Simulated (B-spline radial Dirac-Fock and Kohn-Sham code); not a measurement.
**X-ray scattering factor of Cu²⁺**

System: copper as Cu²⁺, configuration [Ar] 3d8 4s1 (not the ground configuration).

The computed values come from a radial atomic solver: Dirac-Fock orbitals of the configuration average with a finite nucleus. f₀ is the Fourier transform of the spherical electron density, S the Waller-Hartree incoherent function, and s = sin θ/λ.

```
s (Å⁻¹)      f₀       S
      0  27.000   0.000
   0.05  26.664   0.439
    0.1  25.733   1.513
   0.15  24.394   2.807
    0.2  22.836   4.115
   0.25  21.197   5.412
    0.3  19.558   6.694
   0.35  17.966   7.932
    0.4  16.455   9.102
   0.45  15.048  10.193
    0.5  13.763  11.208
    0.6  11.587  13.030
    0.7   9.926  14.602
    0.8   8.704  15.941
    0.9   7.820  17.066
      1   7.174  18.006
    1.1   6.682  18.797
    1.2   6.284  19.474
    1.4   5.620  20.590
    1.6   5.011  21.498
    1.8   4.422  22.260
      2   3.865  22.902
    2.5   2.727  24.072
      3   2.004  24.795
    3.5   1.591  25.263
      4   1.358  25.596
      5   1.105  26.069
      6   0.929  26.394
```

f₀ starts at the number of electrons, 27, and has fallen to half at s ≈ 0.51 Å⁻¹. The sum of ⟨r²⟩ over the electrons is 18.65 bohr².
